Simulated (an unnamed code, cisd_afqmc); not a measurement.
Species: BN, charge 0, triplet. BN (SMILES [B]=[N], triplet).
B3LYP-D3(BJ)/def2-TZVP minimum from the unnamed code:
```
B
N 1 1.3180
```
Charge 0, spin multiplicity 3.

Atomisation energy term by term, kcal/mol (programs: unnamed code, cisd_afqmc). Radicals and triplets start from unrestricted determinants; spin-orbit coupling is neglected. Cores are frozen in correlated methods. Rows without X2C or -DK are non-relativistic. AFQMC/CISD: phaseless, guided by CISD from CCSD amplitudes; bars are statistical, one sigma. Outlying blocks are dropped, and bars are widened where a walk drifts. Over all cases where full CI ran beside it in this data, AFQMC minus full CI had a median of +0.1 mEh and passed +0.4 mEh in a tenth of the cases. CBS(X,Y): correlation extrapolated as X^-3, Hartree-Fock from the larger set (Q,5: extrapolated as (X+1)exp(-9√X)). A bracket is a step between two methods taken in the basis named. '+ core + X2C': CCSD(T) terms for core correlation (cc-pwCVTZ) and scalar relativity (cc-pVTZ-DK). Full CI freezes restricted core orbitals, also for open shells; the composite that ends in it estimates full CI at the basis-set limit. Where a partner has so few electrons that a lower coupled-cluster level is exact, that level stands in. The UHF reference of BN ([B]=[N], triplet) is spin-contaminated (<S^2> up to 0.05 over the pure value in the sets run).

| term | basis | kcal/mol |
|---|---|---|
| Hartree-Fock | CBS(cc-pVQZ,cc-pV5Z) | 52.84 |
| CCSD correlation | CBS(cc-pVQZ,cc-pV5Z) | 44.74 |
| (T) | CBS(cc-pVQZ,cc-pV5Z) | 6.17 |
| CCSDT(Q) - CCSD(T) | cc-pVQZ | 1.09 |
| FCI - CCSDT(Q) | cc-pVDZ | -0.10 |
| core correlation | cc-pwCVTZ | 1.06 |
| scalar relativity | X2C, cc-pVTZ-DK | -0.13 |
| minus zero-point energy | B3LYP-D3(BJ)/def2-TZVP, harmonic | -2.25 |
| sum: D0 |  | 103.4 |

The step beyond CCSD(T) by other levels: FCI in cc-pVDZ 1.27; CCSDTQ in cc-pVDZ 1.18; AFQMC/CISD in cc-pVDZ 0.59 ± 0.25; CCSDT(Q) in cc-pVDZ 1.37; AFQMC/CISD in cc-pVTZ 0.26 ± 0.25; CCSDT(Q) in cc-pVTZ 1.16 kcal/mol.
